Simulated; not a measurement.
The numbers below are computed, except where a source is named.
Species: neutral meitnerium. Configuration: [Rn] 5f12 6d7 7s2 7p2 (a chosen configuration; the ground configuration is not known).

Level of theory: scalar-relativistic Kohn-Sham, PBE, spin-unpolarised, spherical densities, point nucleus (a radial shooting solver on a logarithmic mesh with Libxc functionals).

Energy parts (Ry):
| part | energy |
|---|---|
| total | -87396.0352 |
| kinetic | 114731.4601 |
| electron-nucleus | -232016.1192 |
| Hartree | 31184.1496 |
| exchange-correlation | -1295.5257 |

Orbitals (lengths in bohr, moments of r in powers of bohr):
| orbital | occ. | eigenvalue (Ry) | <r^2> |
|---|---|---|---|
| 1s | 2 | -13205.05 | 0.0001529 |
| 2s | 2 | -2654.144 | 0.002235 |
| 2p | 6 | -2019.232 | 0.002286 |
| 3s | 2 | -706.5697 | 0.01452 |
| 3p | 6 | -536.8256 | 0.01721 |
| 3d | 10 | -430.4744 | 0.01464 |
| 4s | 2 | -199.6298 | 0.06508 |
| 4p | 6 | -144.7775 | 0.08171 |
| 4d | 10 | -104.2725 | 0.08811 |
| 4f | 14 | -65.81643 | 0.08033 |
| 5s | 2 | -51.34527 | 0.2536 |
| 5p | 6 | -33.25208 | 0.3384 |
| 5d | 10 | -18.64747 | 0.4362 |
| 5f | 12 | -5.16366 | 0.6599 |
| 6s | 2 | -9.52606 | 1.063 |
| 6p | 6 | -4.67410 | 1.653 |
| 6d | 7 | -1.02921 | 3.429 |
| 7s | 2 | -0.95726 | 6.537 |
| 7p | 2 | -0.23304 | 16.84 |

The highest occupied level is 7p at -3.171 eV. Summed over all electrons, <r^2> = 100.5 bohr^2, which gives a Langevin (diamagnetic) susceptibility term of -79.6 x 10^-6 cm^3/mol.

The calculation behind this took 0.22 s of wall time on one thread (processor not recorded).
